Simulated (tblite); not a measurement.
A tight-binding relaxation on `CB(C)[C@]12CC(=O)[C@H](C1)C2`.

Computed with GFN2-xTB geometry optimisation, gas phase (tblite 0.8.0). Start geometry: from a force field or distance geometry. The command runs a driver script over a list of jobs; the input below is this job's line of settings and its coordinates in Å.

Command:
```bash
OMP_NUM_THREADS=1 python probes_run.py task.json out
```

Input:
```
{"job": {"kind": "relax", "xc": "GFN2-xTB", "basis": "xTB"}, "charge": 0, "multiplicity": 1}
C     -1.897900     1.678000     0.083600
B     -1.329900     0.207400    -0.023300
C     -2.315200    -1.035000    -0.116300
C      0.257900    -0.022900    -0.044000
C      1.093900     0.555500    -1.182500
C      2.397700     0.051900    -0.660100
O      3.513000     0.198400    -1.148800
C      2.050200    -0.658900     0.605400
C      0.840500    -1.447500     0.094500
C      1.078400     0.362400     1.197200
H     -2.544700     1.766200     0.988100
H     -1.082800     2.414200     0.151600
H     -2.521900     1.899700    -0.806100
H     -3.371100    -0.675600    -0.127700
H     -2.127600    -1.579800    -1.056100
H     -2.178700    -1.704600     0.760800
H      1.064100     1.671500    -1.218500
H      0.842800     0.097100    -2.173200
H      2.815100    -1.149800     1.237900
H      0.977500    -2.011400    -0.852200
H      0.352100    -2.052100     0.895800
H      0.632700     0.034400     2.160600
H      1.449300     1.428100     1.243300
```

Output:
```
step      E/eV     max force
  0    -789.39506    3.395
  1    -789.53809    4.174
  2    -789.66338    0.794
  3    -789.70517    0.540
  4    -789.72436    0.211
  5    -789.72877    0.180
  6    -789.73443    0.163
  7    -789.73790    0.133
  8    -789.74128    0.127
  9    -789.74343    0.086
... (28 lines left out)
 38    -789.75342    0.019
 39    -789.75347    0.016
 40    -789.75351    0.016
 41    -789.75355    0.016
 42    -789.75358    0.012
 43    -789.75361    0.012
 44    -789.75363    0.011
 45    -789.75366    0.015
 46    -789.75368    0.011
 47    -789.75370    0.008
```

«max force» is the largest atomic force in eV/Å.

Problem. From which step on does the largest force stay under 0.1 eV/Å, and how much energy is left to gain from there?

Solution. From step 9 (0.086 eV/Å), 10.3 meV above the end.

Summary of the converged run: energy lowered by 8.3 kcal/mol over 47 steps; largest atomic force 0.008 eV/Å at the end.

Hardware: Arm Neoverse N1, one thread, no GPU, on a shared host. Cost: 0.63 s wall.
Labels such as C1 count atoms from 1, the log's own numbers from 0.
